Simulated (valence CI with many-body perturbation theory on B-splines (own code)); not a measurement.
**Ds88+: one-electron terms**

Method: valence CI with perturbative core correlation (CI+MBPT): four valence electrons over a frozen Dirac-Fock core [Ar], a basis of 9 s, 9 p, 10 d, 8 f, 5 g, 3 h, 1 i functions for each j, with the one-electron correlation potential Σ1 (screened to all orders), the two-electron term Σ2, the three-electron term Σ3, Breit, model QED; selected single and double excitations, second order for the rest (own B-spline code, finite nucleus).

The last digits are not significant, and no measured levels were compared; by estimate large intervals hold to a few tenths of a per cent, small ones and those within an open d or f shell to about a per cent. The list stops below the first excitations out of the core. Only levels of the ground parity were solved; by the run's estimate the other parity begins above the list, which can be wrong where configurations are misplaced.

These are the spectroscopic orbitals of the CI (the correlating ones are not listed), shaped by the core and the other valence electrons. h is the expectation value of the core's Dirac-Fock operator, without the valence repulsion; Σ1 is computed up to l = 3 at one energy for each symmetry, that of its lowest orbital but kept below the first core excitation, so for empty shells it is not the orbital's own correlation shift; Breit and QED include the response of the core.

```csv
Orbital,h (hartree),Σ1 (cm⁻¹),Breit (cm⁻¹),QED (cm⁻¹),⟨r⟩ (bohr)
4s1/2,-337.27,-10859,87768,66444,0.2076
5s1/2,-205.69,-4014,40851,32166,0.3411
6s1/2,-138.33,-1987,21894,17809,0.5087
4p1/2,-331.26,-12938,138919,15810,0.2009
5p1/2,-202.73,-4777,66202,7710,0.3357
6p1/2,-136.67,-2389,35072,4286,0.5046
4p3/2,-293.48,-9856,56750,15783,0.2291
5p3/2,-184.26,-3942,28444,8022,0.3710
6p3/2,-126.3,-2027,19228,4576,0.5473
3d3/2,-522.63,-25220,141904,-5408,0.1002
4d3/2,-285.96,-12863,55172,-898,0.2123
5d3/2,-180.61,-5123,27456,-261,0.3571
3d5/2,-504.63,-17415,76491,2638,0.1058
4d5/2,-278.73,-10953,30399,1991,0.2191
5d5/2,-176.95,-4223,15154,1157,0.3654
4f5/2,-272.52,-30191,11702,-2159,0.1910
5f5/2,-174.07,-11503,5227,-1020,0.3392
4f7/2,-269.68,-19520,3389,-468,0.1943
5f7/2,-172.56,-7575,1815,-160,0.3430
5g7/2,-170.93,,1136,-382,0.3030
5g9/2,-170.15,,141,65.6,0.3052
```

Among the shells of the start configuration 3d4, Σ1 is largest in size for 3d3/2, where it is 0.022 % of h.

Lowest root of each symmetry, sizes in configuration state functions:

| J | Parity | Roots | Reference | Variational | Second order | Change by selected CI (cm⁻¹) | Change by second order (cm⁻¹) |
| --- | --- | --- | --- | --- | --- | --- | --- |
| 0 | even | 1 | 19 | 1804 | 9591 | -18775 | -3 |
| 1 | even | 1 | 43 | 9362 | 12841 | -15602 | -6 |

Timing: the calculation behind this took 24 s of wall time on one thread of Arm Neoverse V1. The host was shared, so the time is rough.
